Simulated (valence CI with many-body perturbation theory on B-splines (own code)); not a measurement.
**Es XXIX: E2, M1 decay**

Computed by relativistic CI+MBPT: three valence electrons over a frozen Dirac-Fock core [Xe] 4f14, a basis of 9 s, 9 p, 10 d, 8 f, 5 g, 3 h, 1 i functions for each j, with the one-electron correlation potential Σ1, the two-electron term Σ2, the three-electron term Σ3, Breit, model QED; selected CI, second order for the rest (own B-spline code, finite nucleus).

The last digits are not significant, and no measured levels were compared; by estimate large intervals hold to a few tenths of a per cent, small ones and those within an open d or f shell to about a per cent. Only levels of the ground parity were solved; by the run's estimate the other parity begins above the list, which can be wrong where configurations are misplaced.

Lines 1 to 50 of 54 in falling wavelength, among levels below 494810 cm⁻¹, chosen from the decays that carry over 1 % of a level's rate. Wavelengths and rates use the calculated energies. Electric multipoles are in the length gauge, E1 and E2 with the static RPA response of the core. S is in atomic units (e²a₀⁴ for E2 and M2, e²a₀⁶ for E3), for M1 in squared Bohr magnetons. Weak lines are less certain than strong ones. Lines between different terms over intervals too small for the method are left out, as are lines whose strength nearly cancels. The highest levels of a list are the least certain.

Levels are named by their leading jj configuration (3d3/2^4 stands for four electrons in 3d with j = 3/2), which in mixed levels can hold well under half, so a name can repeat and another be missing. Letters in brackets count levels of one name in rising energy.

| λ vac (nm) | Upper | Lower | Type | A (s⁻¹) | S (a.u.) |
| --- | --- | --- | --- | --- | --- |
| 463.0 | (5d3/2^2 5d5/2) J=7/2 | (5d3/2^2 5d5/2) J=5/2 [a] | M1 | 1.22e+02 | 3.60e+00 |
| 447.9 | (5d3/2^2 5d5/2) J=9/2 | (5d3/2^2 5d5/2) J=5/2 [a] | E2 | 1.03e-04 | 1.66e-03 |
| 213.4 | (5d3/2^2 5d5/2) J=5/2 [b] | (5d3/2^2 5d5/2) J=7/2 | M1 | 1.05e+02 | 2.27e-01 |
| 175.6 | (5d3/2^2 5d5/2) J=5/2 [b] | (5d3/2^2 5d5/2) J=3/2 | M1 | 5.03e+02 | 6.06e-01 |
| 148.6 | (5d3/2 5d5/2^2) J=3/2 [b] | (5d3/2 5d5/2^2) J=3/2 [a] | M1 | 6.32e+02 | 3.08e-01 |
| 146.0 | (5d3/2^2 5d5/2) J=5/2 [b] | (5d3/2^2 5d5/2) J=5/2 [a] | M1 | 1.61e+02 | 1.12e-01 |
| 104.6 | (5d5/2^3) J=3/2 | (5d3/2 5d5/2^2) J=3/2 [b] | M1 | 2.60e+03 | 4.42e-01 |
| 104.2 | (5d3/2 5d5/2^2) J=3/2 [a] | (5d3/2^2 5d5/2) J=5/2 [b] | M1 | 2.07e+03 | 3.47e-01 |
| 96.06 | (5d3/2 5d5/2^2) J=5/2 [a] | (5d3/2^2 5d5/2) J=5/2 [b] | M1 | 1.13e+04 | 2.22e+00 |
| 85.48 | (5d5/2^3) J=5/2 | (5d3/2 5d5/2^2) J=3/2 [b] | M1 | 6.60e+03 | 9.16e-01 |
| 81.66 | (5d3/2 5d5/2^2) J=5/2 [b] | (5d3/2^2 5d5/2) J=5/2 [b] | M1 | 1.40e+04 | 1.70e+00 |
| 80.68 | (5d3/2 5d5/2^2) J=7/2 [b] | (5d3/2^2 5d5/2) J=5/2 [b] | M1 | 3.83e+03 | 5.97e-01 |
| 80.43 | (5d3/2 5d5/2^2) J=7/2 [a] | (5d3/2^2 5d5/2) J=7/2 | M1 | 1.65e+04 | 2.54e+00 |
| 79.59 | (5d5/2^3) J=9/2 | (5d3/2 5d5/2^2) J=11/2 | M1 | 3.62e+03 | 6.77e-01 |
| 78.71 | (5d3/2^2 5d5/2) J=5/2 [a] | (5d3/2^3) J=3/2 | M1 | 4.85e+04 | 5.26e+00 |
| 74.66 | (5d3/2 5d5/2^2) J=9/2 | (5d3/2^2 5d5/2) J=9/2 | M1 | 3.24e+04 | 5.00e+00 |
| 74.26 | (5d3/2 5d5/2^2) J=9/2 | (5d3/2^2 5d5/2) J=7/2 | M1 | 1.91e+04 | 2.90e+00 |
| 73.31 | (5d5/2^3) J=3/2 | (5d3/2 5d5/2^2) J=5/2 [b] | M1 | 4.04e+03 | 2.36e-01 |
| 72.18 | (5d3/2^2 5d5/2) J=3/2 | (5d3/2^3) J=3/2 | M1 | 3.82e+04 | 2.13e+00 |
| 70.47 | (5d3/2 5d5/2^2) J=3/2 [a] | (5d3/2^2 5d5/2) J=1/2 | M1 | 1.08e+04 | 5.61e-01 |
| 68.80 | (5d5/2^3) J=9/2 | (5d3/2 5d5/2^2) J=9/2 | M1 | 4.15e+04 | 5.01e+00 |
| 68.53 | (5d3/2 5d5/2^2) J=7/2 [a] | (5d3/2^2 5d5/2) J=5/2 [a] | M1 | 7.21e+04 | 6.88e+00 |
| 67.67 | (5d3/2 5d5/2^2) J=1/2 | (5d3/2^2 5d5/2) J=1/2 | M1 | 6.35e+04 | 1.46e+00 |
| 67.28 | (5d3/2^2 5d5/2) J=7/2 | (5d3/2^3) J=3/2 | E2 | 7.54e+01 | 7.43e-02 |
| 66.84 | (5d3/2^2 5d5/2) J=1/2 | (5d3/2^3) J=3/2 | M1 | 1.43e+04 | 3.17e-01 |
| 66.84 | (5d3/2^2 5d5/2) J=1/2 | (5d3/2^3) J=3/2 | E2 | 2.47e+02 | 5.88e-02 |
| 66.24 | (5d3/2 5d5/2^2) J=5/2 [a] | (5d3/2^2 5d5/2) J=7/2 | M1 | 1.97e+03 | 1.27e-01 |
| 65.38 | (5d3/2 5d5/2^2) J=3/2 [a] | (5d3/2^2 5d5/2) J=3/2 | M1 | 6.26e+04 | 2.59e+00 |
| 65.08 | (5d3/2 5d5/2^2) J=11/2 | (5d3/2^2 5d5/2) J=9/2 | M1 | 2.08e+04 | 2.55e+00 |
| 64.61 | (5d5/2^3) J=3/2 | (5d3/2 5d5/2^2) J=5/2 [a] | M1 | 3.51e+04 | 1.40e+00 |
| 64.23 | (5d5/2^3) J=9/2 | (5d3/2 5d5/2^2) J=7/2 [a] | M1 | 5.90e+04 | 5.80e+00 |
| 63.97 | (5d5/2^3) J=5/2 | (5d3/2 5d5/2^2) J=7/2 [b] | M1 | 1.26e+04 | 7.36e-01 |
| 63.70 | (5d5/2^3) J=3/2 | (5d3/2 5d5/2^2) J=1/2 | M1 | 2.65e+04 | 1.02e+00 |
| 63.37 | (5d5/2^3) J=5/2 | (5d3/2 5d5/2^2) J=5/2 [b] | M1 | 1.91e+04 | 1.08e+00 |
| 62.95 | (5d3/2 5d5/2^2) J=1/2 | (5d3/2^2 5d5/2) J=3/2 | M1 | 3.91e+03 | 7.24e-02 |
| 62.09 | (5d3/2 5d5/2^2) J=5/2 [a] | (5d3/2^2 5d5/2) J=3/2 | M1 | 3.60e+04 | 1.92e+00 |
| 61.40 | (5d5/2^3) J=3/2 | (5d3/2 5d5/2^2) J=3/2 [a] | M1 | 4.14e+04 | 1.42e+00 |
| 61.25 | (5d3/2 5d5/2^2) J=3/2 [b] | (5d3/2^2 5d5/2) J=5/2 [b] | M1 | 3.38e+04 | 1.15e+00 |
| 60.80 | (5d3/2 5d5/2^2) J=3/2 [a] | (5d3/2^2 5d5/2) J=5/2 [a] | M1 | 2.75e+04 | 9.17e-01 |
| 59.06 | (5d3/2 5d5/2^2) J=5/2 [b] | (5d3/2^2 5d5/2) J=7/2 | M1 | 1.67e+04 | 7.67e-01 |
| 58.79 | (5d3/2 5d5/2^2) J=7/2 [b] | (5d3/2^2 5d5/2) J=9/2 | M1 | 9.26e+03 | 5.58e-01 |
| 58.54 | (5d3/2 5d5/2^2) J=7/2 [b] | (5d3/2^2 5d5/2) J=7/2 | M1 | 1.13e+04 | 6.74e-01 |
| 57.95 | (5d3/2 5d5/2^2) J=5/2 [a] | (5d3/2^2 5d5/2) J=5/2 [a] | M1 | 5.50e+03 | 2.38e-01 |
| 56.77 | (5d5/2^3) J=5/2 | (5d3/2 5d5/2^2) J=5/2 [a] | M1 | 3.58e+04 | 1.46e+00 |
| 54.27 | (5d5/2^3) J=5/2 | (5d3/2 5d5/2^2) J=3/2 [a] | M1 | 3.84e+04 | 1.37e+00 |
| 52.38 | (5d3/2 5d5/2^2) J=5/2 [b] | (5d3/2^2 5d5/2) J=5/2 [a] | M1 | 1.81e+03 | 5.77e-02 |
| 51.97 | (5d3/2 5d5/2^2) J=7/2 [b] | (5d3/2^2 5d5/2) J=5/2 [a] | M1 | 1.75e+03 | 7.30e-02 |
| 51.15 | (5d3/2^2 5d5/2) J=5/2 [b] | (5d3/2^3) J=3/2 | M1 | 4.41e+03 | 1.31e-01 |
| 51.15 | (5d3/2^2 5d5/2) J=5/2 [b] | (5d3/2^3) J=3/2 | E2 | 1.57e+02 | 2.94e-02 |
| 49.31 | (5d5/2^3) J=5/2 | (5d3/2 5d5/2^2) J=7/2 [a] | M1 | 2.08e+04 | 5.54e-01 |

Run time: the run behind this needed 80 s on one thread of Arm Neoverse V2. The host was shared with other jobs, which can slow a run.
